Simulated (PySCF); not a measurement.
All of these have the formula C3H4N2OS. Level of theory: TDDFT B3LYP/def2-SVPD, vertical, gas phase, core orbitals frozen in the response in PySCF. Geometries: GFN2-xTB; one conformer of each isolated species. Triplets are in the Tamm–Dancoff approximation.

A. `COC1=NN=CS1`
B. `CSC1=NN=CO1`
C. `COC1=CSN=N1`

Lowest singlet levels (six at most, fewer where fewer were computed) with oscillator strengths:

1. 5.38 eV (f 0.000); 5.44 eV (f 0.236); 5.56 eV (f 0.000); 6.12 eV (f 0.026); 6.52 eV (f 0.076); 6.70 eV (f 0.001); T1 4.12 eV
2. 4.11 eV (f 0.001); 4.67 eV (f 0.042); 5.36 eV (f 0.002); 5.71 eV (f 0.036); 6.46 eV (f 0.004); 6.50 eV (f 0.063); T1 3.20 eV
3. 4.87 eV (f 0.000); 5.59 eV (f 0.089); 5.63 eV (f 0.000); 5.95 eV (f 0.054); 6.42 eV (f 0.001); 6.55 eV (f 0.003); T1 4.07 eV

Question: Match each spectrum to its molecule.

Answer: 1 = B, 2 = C, 3 = A.
- A: S1 at 4.87 eV, HOMO-1→LUMO (99%); Löwdin shares by element: HOMO nitrogen 34%, oxygen 22%, carbon 18% or more (atoms not listed hold the other 26%); LUMO carbon 40% or more, sulfur 24%, nitrogen 18% or more (atoms not listed hold the other 18%); HOMO -7.25 and LUMO -1.10 eV; point group Cs, 2 of its 6 listed states under f = 0.0005.
- B: S1 at 5.38 eV, HOMO→LUMO+1 (96%); Löwdin shares by element: HOMO sulfur 46%, carbon 20% or more, nitrogen 14% or more (atoms not listed hold the other 20%); LUMO carbon 41% or more, oxygen 19%, nitrogen 14% or more (atoms not listed hold the other 26%); HOMO -6.77 and LUMO -0.82 eV; point group Cs, 2 of its 6 listed states under f = 0.0005.
- C: S1 at 4.11 eV, HOMO-1→LUMO (100%); Löwdin shares by element: HOMO carbon 34% or more, oxygen 26%, nitrogen 15% or more (atoms not listed hold the other 26%); LUMO nitrogen 45%, sulfur 26%, carbon 19% or more; HOMO -6.93 and LUMO -1.82 eV; point group Cs.

Cost: 3 timed runs behind this (TDDFT B3LYP/def2-SVPD; inputs of 11 atoms) took 22 to 41 s of wall time each, on one thread of Arm Neoverse V1 (where recorded). Some hosts were shared with other jobs, which can slow a run.
